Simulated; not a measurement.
Ru₃C₉Se₂O₉ (relaxed from a model of Ru3(CO)9Se2, whose bonding it doesn't keep): single points at one geometry.

```yaml
crystal:
  periodic: [false, false, false]
  atoms:
    - {symbol: Ru, position_ang: [0.590529, -1.061555, 0.656154]}
    - {symbol: C, position_ang: [0.036371, -2.855070, 0.432037]}
    - {symbol: O, position_ang: [-0.320300, -3.949857, 0.298739]}
    - {symbol: C, position_ang: [0.688633, -1.181881, 2.540363]}
    - {symbol: O, position_ang: [0.731527, -1.252523, 3.696524]}
    - {symbol: C, position_ang: [2.433548, -1.339451, 0.303557]}
    - {symbol: O, position_ang: [3.554985, -1.621801, 0.180037]}
    - {symbol: Ru, position_ang: [-1.986949, 0.155967, 0.509621]}
    - {symbol: C, position_ang: [-3.047828, 1.519374, -0.236916]}
    - {symbol: O, position_ang: [-3.682503, 2.367322, -0.709306]}
    - {symbol: C, position_ang: [-2.528833, 0.380921, 2.320925]}
    - {symbol: O, position_ang: [-2.851503, 0.519549, 3.424971]}
    - {symbol: C, position_ang: [-3.196991, -1.286586, 0.227031]}
    - {symbol: O, position_ang: [-3.928345, -2.167669, 0.050763]}
    - {symbol: Ru, position_ang: [1.331326, 0.989682, -1.213778]}
    - {symbol: C, position_ang: [2.238509, 0.165362, -2.682082]}
    - {symbol: O, position_ang: [2.773615, -0.331120, -3.579376]}
    - {symbol: C, position_ang: [2.913569, 1.849403, -0.568914]}
    - {symbol: O, position_ang: [3.861444, 2.382261, -0.174512]}
    - {symbol: C, position_ang: [0.668180, 2.452956, -2.167403]}
    - {symbol: O, position_ang: [0.232446, 3.356339, -2.747796]}
    - {symbol: Se, position_ang: [0.144212, 1.451556, 0.972163]}
    - {symbol: Se, position_ang: [-0.655621, -0.543180, -1.532794]}
basis:
  gaussian: {orbitals: def2-TZVP, fitting: {mean_field: def2-universal-jkfit}, initial_orbitals: start.molden}
magnetization: {spin_polarized: true, initial_magnetization: 2}
hamiltonian: {xc: r2scan, dispersion: d4}
scf: {omitted_lower_state_checks: [starts]}
output: {orbitals: {seedname: orbitals}}
```

The file start.molden holds the orbitals of an earlier run on this structure, at another level or in another basis.

```sh
$ dft run in.yaml --threads 2 --pin off --events-out ev --progress --plain --max-ram 22528MiB --backend cuda --devices 0, --max-vram 18GiB
```

It prints (some lines left out):

```
Functional definition: r2SCAN
2665 factors; integrals over basis functions are off by at most 1.0e0 eV
mean field evaluation 1: about -166216.3880 eV, gradient 9.8e0 eV
mean field evaluation 2: about -166216.7277 eV, gradient 4.8e-1 eV
mean field evaluation 4: about -166216.7614 eV, gradient 7.8e-3 eV
mean field evaluation 8: about -166216.7614 eV, gradient 4.9e-5 eV
mean field -166216.76135893 eV, -6108.3533141731 hartree, gradient 1.5e-5 eV, S^2 2.009537; 0 other end points of the search recorded, 0 dependent functions left out
reference -166216.76138507 eV, -6108.3533151340 hartree; 122, 120 occupied and 652, 654 virtual orbitals, 2665 factors
Total energy: -166217.22654868 eV, -6108.3704095811 hartree
Checks for a lower state left out: starts
```

Hardware: 2 threads of AMD EPYC 7R13 on a shared host and a share (18 GiB) of an NVIDIA H100 80GB HBM3. Wall time 11 s, peak host memory 1.7 GiB.

The first input with `hamiltonian: {xc: pbe, dispersion: d4}` (abridged; 10 s):

```
Functional definition: PBE
mean field -166181.44287334 eV, -6107.0553837677 hartree, gradient 1.8e-5 eV, S^2 2.004372
Total energy: -166183.12719600 eV, -6107.1172814837 hartree
Checks for a lower state left out: starts
```

First input, but with `gaussian: {orbitals: def2-TZVP, fitting: {mean_field: def2-universal-jkfit}}`, `hamiltonian: {xc: pbe0, dispersion: d4}` (abridged; 17 s):

```
Functional definition: PBE0
mean field evaluation 16: about -166178.4728 eV, gradient 1.8e-2 eV
mean field evaluation 32: about -166178.4729 eV, gradient 2.2e-4 eV
mean field -166178.47285791 eV, -6106.9462377136 hartree, gradient 7.6e-6 eV, S^2 2.014460
Total energy: -166179.97296303 eV, -6107.0013655600 hartree
Checks for a lower state left out: starts
```

Geometry: PBE-D4/def2-SVP, that of the neutral singlet.

In the def2 sets Ru takes a core potential; there is no spin–orbit coupling. Single mean-field runs in def2-TZVP are fitted with def2-universal-jkfit. At PBE0-D4/def2-TZVP a singlet of charge 0 lies 2.17 eV below the triplet at the same geometry.
